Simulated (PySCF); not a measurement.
PySCF job for C2H5ClF2Si, SMILES [SiH2](C(C)(F)F)Cl, PBE0/def2-TZVP. Geometry: PBE0-D3(BJ)/def2-SVP. This is a generated structure with no PubChem entry under its InChIKey; it may be hypothetical. The values are those of a single conformer.

```python
import numpy as np
from pyscf import gto, scf, dft, lo
from pyscf.data import radii
from pyscf.prop.polarizability import rks as pol

mol = gto.M(
    atom='''
    C    -1.89207344    0.50427253    0.25262614
    C    -0.88525987   -0.55919294   -0.07785267
    F    -0.85730345   -0.74707987   -1.43018418
    F    -1.28188264   -1.75176408    0.47458605
    Si    0.91754852   -0.28768362    0.53381790
    Cl    1.57652123    1.54041922   -0.17224941
    H    -1.58626459    1.46245928   -0.18891395
    H    -2.86831607    0.20822864   -0.15959021
    H    -1.98122278    0.62283477    1.34135241
    H     1.77571104   -1.37164227   -0.00745932
    H     0.93022720   -0.26231826    2.02114254
    ''',
    basis='def2-TZVP',
    charge=0,
    spin=0,
    max_memory=1600,
    verbose=4,
)
mf = dft.RKS(mol, xc='pbe0').density_fit(auxbasis='def2-universal-jkfit')
mf.grids.level = 3
mf.conv_tol = 1e-10
mf.max_cycle = 100
mf.kernel()
mf.analyze()

# [left out here: the lines that compute and print the populations, bond orders and multipoles]
```

It prints:

```
PySCF version 2.14.0

[INPUT] verbose = 4
[INPUT] num. atoms = 11
[INPUT] num. electrons = 66
[INPUT] charge = 0
[INPUT] spin (= nelec alpha-beta = 2S) = 0
[INPUT] symmetry False subgroup None
[INPUT] Mole.unit = angstrom
[INPUT] Symbol           X                Y                Z      unit          X                Y                Z       unit  Magmom
[INPUT]  1 C     -1.892073440000   0.504272530000   0.252626140000 AA   -3.575500609164   0.952936973842   0.477394216506 Bohr   0.0
[INPUT]  2 C     -0.885259870000  -0.559192940000  -0.077852670000 AA   -1.672898703368  -1.056721507390  -0.147120224366 Bohr   0.0
[INPUT]  3 F     -0.857303450000  -0.747079870000  -1.430184180000 AA   -1.620068726145  -1.411776347476  -2.702656407886 Bohr   0.0
[INPUT]  4 F     -1.281882640000  -1.751764080000   0.474586050000 AA   -2.422407113434  -3.310354346051   0.896837657039 Bohr   0.0
[INPUT]  5 Si     0.917548520000  -0.287683620000   0.533817900000 AA    1.733915408800  -0.543643252323   1.008769631390 Bohr   0.0
[INPUT]  6 Cl     1.576521230000   1.540419220000  -0.172249410000 AA    2.979193354262   2.910970442816  -0.325504210018 Bohr   0.0
[INPUT]  7 H     -1.586264590000   1.462459280000  -0.188913950000 AA   -2.997605636195   2.763647507529  -0.356995626610 Bohr   0.0
[INPUT]  8 H     -2.868316070000   0.208228640000  -0.159590210000 AA   -5.420331810989   0.393495100891  -0.301581789062 Bohr   0.0
[INPUT]  9 H     -1.981222780000   0.622834770000   1.341352410000 AA   -3.743968445949   1.176987136156   2.534788691425 Bohr   0.0
[INPUT] 10 H      1.775711040000  -1.371642270000  -0.007459320000 AA    3.355607541967  -2.592028231177  -0.014096071875 Bohr   0.0
[INPUT] 11 H      0.930227200000  -0.262318260000   2.021142540000 AA    1.757874641621  -0.495709668872   3.819405859308 Bohr   0.0

nuclear repulsion = 384.951316501963
number of shells = 90
number of NR pGTOs = 350
number of NR cGTOs = 228
basis = def2-TZVP
ecp = {}


[settings echo left out]
init E= -1028.66579774268
  HOMO = -0.309071754170453  LUMO = -0.0386646254151303  gap/eV = 7.35815
cycle= 1 E= -1028.14614980403  delta_E= 0.52  |g|= 0.707  |ddm|= 2.48
  HOMO = -0.301347403835897  LUMO = -0.0190221883264486  gap/eV = 7.68246
cycle= 2 E= -1028.05571536188  delta_E= 0.0904  |g|= 1.06  |ddm|= 0.898
  HOMO = -0.308911211573251  LUMO = -0.00238291764166928  gap/eV = 8.34106
cycle= 3 E= -1028.23123803904  delta_E= -0.176  |g|= 0.0762  |ddm|= 0.532
  HOMO = -0.315325029610106  LUMO = -0.00421610044128577  gap/eV = 8.46571
cycle= 4 E= -1028.23218170805  delta_E= -0.000944  |g|= 0.0347  |ddm|= 0.0681
  HOMO = -0.314659823563122  LUMO = -0.00434276309821591  gap/eV = 8.44416
cycle= 5 E= -1028.23244121779  delta_E= -0.00026  |g|= 0.00459  |ddm|= 0.0234
  HOMO = -0.314239864375625  LUMO = -0.00391442561827399  gap/eV = 8.44439
cycle= 6 E= -1028.23244541702  delta_E= -4.2e-06  |g|= 0.00148  |ddm|= 0.00449
  HOMO = -0.314438085497888  LUMO = -0.00403135506774661  gap/eV = 8.44660
cycle= 7 E= -1028.23244592015  delta_E= -5.03e-07  |g|= 0.000365  |ddm|= 0.00154
  HOMO = -0.314401764057625  LUMO = -0.00401331893947898  gap/eV = 8.44610
cycle= 8 E= -1028.23244594524  delta_E= -2.51e-08  |g|= 9.66e-05  |ddm|= 0.000322
  HOMO = -0.314403108163178  LUMO = -0.00401141691190091  gap/eV = 8.44619
cycle= 9 E= -1028.23244594679  delta_E= -1.56e-09  |g|= 3.92e-05  |ddm|= 0.000101
  HOMO = -0.314404508373138  LUMO = -0.00401225340910631  gap/eV = 8.44620
cycle= 10 E= -1028.23244594704  delta_E= -2.41e-10  |g|= 1.08e-05  |ddm|= 2.92e-05
  HOMO = -0.314404463803483  LUMO = -0.00401271440213103  gap/eV = 8.44619
cycle= 11 E= -1028.23244594705  delta_E= -1.68e-11  |g|= 4.33e-06  |ddm|= 1.05e-05
  HOMO = -0.314404392739791  LUMO = -0.00401239355041639  gap/eV = 8.44620
Extra cycle  E= -1028.23244594705  delta_E= 4.55e-13  |g|= 5.45e-06  |ddm|= 6.39e-06
converged SCF energy = -1028.23244594705
**** SCF Summaries ****
Total Energy =                       -1028.232445947051701
Nuclear Repulsion Energy =             384.951316501963390
One-electron Energy =                -2188.005642316802550
Two-electron Energy =                  774.821879867787402
Two-electron Coulomb Energy =          857.155250132780225
DFT Exchange-Correlation Energy =      -82.333370264992851
HOMO-LUMO gap [eV] =                     8.446196507461595
**** MO energy ****
MO #1   energy= -101.709379516771  occ= 2
MO #2   energy= -66.2925029977274  occ= 2
MO #3   energy= -24.785031739487   occ= 2
MO #4   energy= -24.7833574216927  occ= 2
MO #5   energy= -10.3832221264533  occ= 2
MO #6   energy= -10.2397326276316  occ= 2
MO #7   energy= -9.53651992553036  occ= 2
MO #8   energy= -7.2682804934544   occ= 2
MO #9   energy= -7.26341296732008  occ= 2
MO #10  energy= -7.26325092540253  occ= 2
MO #11  energy= -5.37159009825584  occ= 2
MO #12  energy= -3.70726433427927  occ= 2
MO #13  energy= -3.70412628315961  occ= 2
MO #14  energy= -3.70385720822049  occ= 2
MO #15  energy= -1.29095796668782  occ= 2
[...]
pop of  1 C 4f+1          0.00023
pop of  1 C 4f+2          0.00009
pop of  1 C 4f+3          0.00063
pop of  2 F 1s            1.99997
pop of  2 F 2s            1.84509
pop of  2 F 3s            0.00425
pop of  2 F 4s            0.00054
pop of  2 F 5s            0.00004
pop of  2 F 2px           1.95758
pop of  2 F 2py           1.93021
pop of  2 F 2pz           1.54417
pop of  2 F 3px           0.00426
pop of  2 F 3py           0.00292
pop of  2 F 3pz           0.00121
pop of  2 F 4px           0.00029
pop of  2 F 4py           0.00026
pop of  2 F 4pz           0.00034
pop of  2 F 3dxy          0.00007
pop of  2 F 3dyz          0.00150
pop of  2 F 3dz^2         0.00395
pop of  2 F 3dxz          0.00128
pop of  2 F 3dx2-y2       0.00008
pop of  2 F 4dxy          0.00001
pop of  2 F 4dyz          0.00017
pop of  2 F 4dz^2         0.00042
pop of  2 F 4dxz          0.00013
pop of  2 F 4dx2-y2       0.00002
pop of  2 F 4f-3          0.00000
pop of  2 F 4f-2          0.00001
pop of  2 F 4f-1          0.00008
pop of  2 F 4f+0          0.00018
pop of  2 F 4f+1          0.00006
pop of  2 F 4f+2          0.00001
pop of  2 F 4f+3          0.00000
pop of  3 F 1s            1.99997
pop of  3 F 2s            1.84796
pop of  3 F 3s            0.00413
pop of  3 F 4s            0.00054
pop of  3 F 5s            0.00004
pop of  3 F 2px           1.91999
pop of  3 F 2py           1.63753
pop of  3 F 2pz           1.87770
pop of  3 F 3px           0.00364
pop of  3 F 3py           0.00156
pop of  3 F 3pz           0.00284
pop of  3 F 4px           0.00030
pop of  3 F 4py           0.00030
pop of  3 F 4pz           0.00031
pop of  3 F 3dxy          0.00150
pop of  3 F 3dyz          0.00213
pop of  3 F 3dz^2         0.00080
pop of  3 F 3dxz          0.00040
pop of  3 F 3dx2-y2       0.00186
pop of  3 F 4dxy          0.00015
pop of  3 F 4dyz          0.00024
pop of  3 F 4dz^2         0.00010
pop of  3 F 4dxz          0.00005
pop of  3 F 4dx2-y2       0.00019
pop of  3 F 4f-3          0.00005
pop of  3 F 4f-2          0.00005
pop of  3 F 4f-1          0.00005
pop of  3 F 4f+0          0.00004
pop of  3 F 4f+1          0.00001
pop of  3 F 4f+2          0.00007
pop of  3 F 4f+3          0.00006
pop of  4 Si 1s           1.99999
pop of  4 Si 2s           1.99972
pop of  4 Si 3s           1.06957
pop of  4 Si 4s           0.00598
pop of  4 Si 5s           0.00020
pop of  4 Si 2px          1.99989
pop of  4 Si 2py          1.99987
pop of  4 Si 2pz          1.99989
pop of  4 Si 3px          0.72299
pop of  4 Si 3py          0.62631
pop of  4 Si 3pz          0.81782
pop of  4 Si 4px          0.01065
pop of  4 Si 4py          0.01391
pop of  4 Si 4pz          0.01265
pop of  4 Si 5px          0.00094
pop of  4 Si 5py          0.00040
pop of  4 Si 5pz          0.00046
pop of  4 Si 6px          0.00005
pop of  4 Si 6py          0.00002
pop of  4 Si 6pz          0.00003
pop of  4 Si 3dxy         0.00807
pop of  4 Si 3dyz         0.00827
pop of  4 Si 3dz^2        0.01115
pop of  4 Si 3dxz         0.00494
pop of  4 Si 3dx2-y2      0.00981
pop of  4 Si 4dxy         0.00315
pop of  4 Si 4dyz         0.00097
pop of  4 Si 4dz^2        0.00297
pop of  4 Si 4dxz         0.00112
pop of  4 Si 4dx2-y2      0.00162
pop of  4 Si 4f-3         0.00078
pop of  4 Si 4f-2         0.00021
pop of  4 Si 4f-1         0.00051
pop of  4 Si 4f+0         0.00158
pop of  4 Si 4f+1         0.00034
pop of  4 Si 4f+2         0.00018
pop of  4 Si 4f+3         0.00125
pop of  5 Cl 1s           1.99999
pop of  5 Cl 2s           1.99975
pop of  5 Cl 3s           1.85929
pop of  5 Cl 4s           0.00105
pop of  5 Cl 5s           0.00017
pop of  5 Cl 2px          1.99994
pop of  5 Cl 2py          1.99992
pop of  5 Cl 2pz          1.99994
pop of  5 Cl 3px          1.89152
pop of  5 Cl 3py          1.62605
pop of  5 Cl 3pz          1.88675
pop of  5 Cl 4px          0.00162
pop of  5 Cl 4py          0.00215
pop of  5 Cl 4pz          0.00184
pop of  5 Cl 5px          0.00021
pop of  5 Cl 5py          0.00045
pop of  5 Cl 5pz          0.00021
pop of  5 Cl 6px          0.00011
pop of  5 Cl 6py          0.00015
pop of  5 Cl 6pz          0.00012
pop of  5 Cl 3dxy         0.00497
pop of  5 Cl 3dyz         0.00523
pop of  5 Cl 3dz^2        0.00251
pop of  5 Cl 3dxz         0.00115
pop of  5 Cl 3dx2-y2      0.00574
pop of  5 Cl 4dxy         0.00032
pop of  5 Cl 4dyz         0.00038
pop of  5 Cl 4dz^2        0.00015
pop of  5 Cl 4dxz         0.00015
pop of  5 Cl 4dx2-y2      0.00034
pop of  5 Cl 4f-3         0.00029
pop of  5 Cl 4f-2         0.00022
pop of  5 Cl 4f-1         0.00024
pop of  5 Cl 4f+0         0.00020
pop of  5 Cl 4f+1         0.00004
pop of  5 Cl 4f+2         0.00028
pop of  5 Cl 4f+3         0.00039
pop of  6 H 1s            0.85332
pop of  6 H 2s            0.00446
pop of  6 H 3s            0.00246
pop of  6 H 2px           0.00006
pop of  6 H 2py           0.00069
pop of  6 H 2pz           0.00014
pop of  7 H 1s            0.85439
pop of  7 H 2s            0.00551
pop of  7 H 3s            0.00255
pop of  7 H 2px           0.00060
pop of  7 H 2py           0.00005
pop of  7 H 2pz           0.00011
pop of  8 H 1s            0.85913
pop of  8 H 2s            0.00425
pop of  8 H 3s            0.00235
pop of  8 H 2px           0.00006
pop of  8 H 2py           0.00005
pop of  8 H 2pz           0.00077
pop of  9 H 1s            1.06284
pop of  9 H 2s            0.00507
pop of  9 H 3s            0.00071
pop of  9 H 2px           0.00154
pop of  9 H 2py           0.00215
pop of  9 H 2pz           0.00076
pop of  10 H 1s           1.07454
pop of  10 H 2s           0.00438
pop of  10 H 3s           0.00091
pop of  10 H 2px          0.00006
pop of  10 H 2py          0.00016
pop of  10 H 2pz          0.00431
 [note: PySCF takes these on meta-Lowdin orbitals]
 ** Mulliken atomic charges  **
charge of    0C =     -0.37226
charge of    1C =      0.35639
charge of    2F =     -0.29910
charge of    3F =     -0.30457
charge of    4Si =      0.66176
charge of    5Cl =     -0.29385
charge of    6H =      0.13887
charge of    7H =      0.13680
charge of    8H =      0.13339
charge of    9H =     -0.07308
charge of   10H =     -0.08436
Dipole moment(X, Y, Z, Debye): -0.36290,  0.69525,  1.28711
Mulliken charges [-0.3791  0.2426 -0.1868 -0.1936  0.3298 -0.2423  0.1461  0.1424  0.1358
  0.0081 -0.003 ] spin [0. 0. 0. 0. 0. 0. 0. 0. 0. 0. 0.]
lowdin charges [-0.2909 -0.6495  0.1589  0.1499  0.0464  0.2165  0.1393  0.1377  0.1388
 -0.0217 -0.0253] spin [0. 0. 0. 0. 0. 0. 0. 0. 0. 0. 0.]
meta_lowdin charges [-0.3723  0.3564 -0.2991 -0.3046  0.6618 -0.2938  0.1389  0.1368  0.1334
 -0.0731 -0.0844] spin [0. 0. 0. 0. 0. 0. 0. 0. 0. 0. 0.]
IAO charges [-0.4594  0.3253 -0.3071 -0.3125  0.7953 -0.3176  0.1681  0.1675  0.1625
 -0.1038 -0.1184] spin [0. 0. 0. 0. 0. 0. 0. 0. 0. 0. 0.]
bond order C1-C2: Mayer 0.991, Wiberg (Lowdin) 1.300
bond order C1-F3: Mayer -0.013, Wiberg (Lowdin) 0.116
bond order C2-F3: Mayer 1.048, Wiberg (Lowdin) 1.674
bond order C1-F4: Mayer -0.012, Wiberg (Lowdin) 0.114
bond order C2-F4: Mayer 1.028, Wiberg (Lowdin) 1.651
bond order C1-Si5: Mayer 0.003, Wiberg (Lowdin) 0.137
bond order C2-Si5: Mayer 0.949, Wiberg (Lowdin) 1.000
bond order F3-Si5: Mayer 0.027, Wiberg (Lowdin) 0.118
bond order F4-Si5: Mayer 0.033, Wiberg (Lowdin) 0.130
bond order Si5-Cl6: Mayer 1.145, Wiberg (Lowdin) 1.821
bond order C1-H7: Mayer 0.952, Wiberg (Lowdin) 0.884
bond order C1-H8: Mayer 0.950, Wiberg (Lowdin) 0.882
bond order C1-H9: Mayer 0.955, Wiberg (Lowdin) 0.886
bond order Si5-H10: Mayer 0.946, Wiberg (Lowdin) 0.935
bond order Si5-H11: Mayer 0.931, Wiberg (Lowdin) 0.933
dipole / D [-0.3629  0.6952  1.2871] traceless quadrupole (Buckingham) / D A [[ 3.2109 -6.2524 -0.313 ]
 [-6.2524 -2.8258 -0.5454]
 [-0.313  -0.5454 -0.3851]]
ESP charges [-0.6712  0.4958 -0.2122 -0.2105  0.0414 -0.105   0.1953  0.2136  0.2006
  0.0329  0.0193]
Isotropic polarizability 62.0602859421
Polarizability anisotropy 9.30562215712
 [note: both in bohr^3; this anisotropy is taken from the diagonal elements only (xx 66.34, yy 63.81, zz 56.03) and depends on the molecule's orientation; the rotation-invariant anisotropy also includes xy 3.07, xz -0.10 and yz -2.94, and is larger]
```

Self-consistency was reached.

Cost: about 110 core-seconds (a rough figure).
